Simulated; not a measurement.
Species: Si29H30(OH)6 nanodot, groups spread as far apart as possible, charge 0, multiplicity 1, gas phase. Level: PBE-D3(BJ)/def2-SVP.  1 Ha = 27.2114 eV.

| state (all at the geometry of the parent) | total energy (Ha) |
|---|---|
| parent, N electrons | -8861.34393 |
| N − 1 electrons | -8861.08021 |
| N + 1 electrons | -8861.39423 |

The Kohn–Sham HOMO–LUMO gap of the parent is 3.01 eV, and the atom farthest from the centroid lies 6.2 Å from it.

**Question.** Work out the vertical ionisation energy, the vertical electron affinity and the fundamental gap. Read what the fundamental gap exceeds the Kohn–Sham gap by as a charging energy e²/C, and give C and the radius of a conducting sphere of that capacitance.

**Answer.** IE = E(N − 1) − E(N) = 0.26372 Ha = 7.18 eV. EA = E(N) − E(N + 1) = 0.05030 Ha = 1.37 eV. Both are measured against an electron at rest far away. Fundamental gap IE − EA = 5.81 eV. The basis has no diffuse functions, which puts the anion too high, so the affinity is too small and the gap too large. Charging energy U = 5.81 − 3.01 = 2.80 eV. C = e²/U = 0.1602 aF·eV / 2.80 eV = 0.057 aF. A sphere has C = 4πε₀R, so R = 14.40 eV·Å / U = 5.1 Å, against 6.2 Å to the farthest nucleus. The reading is a model: it holds as far as a semilocal functional adds the electron as a classical charge, and a dielectric around the species lowers U.
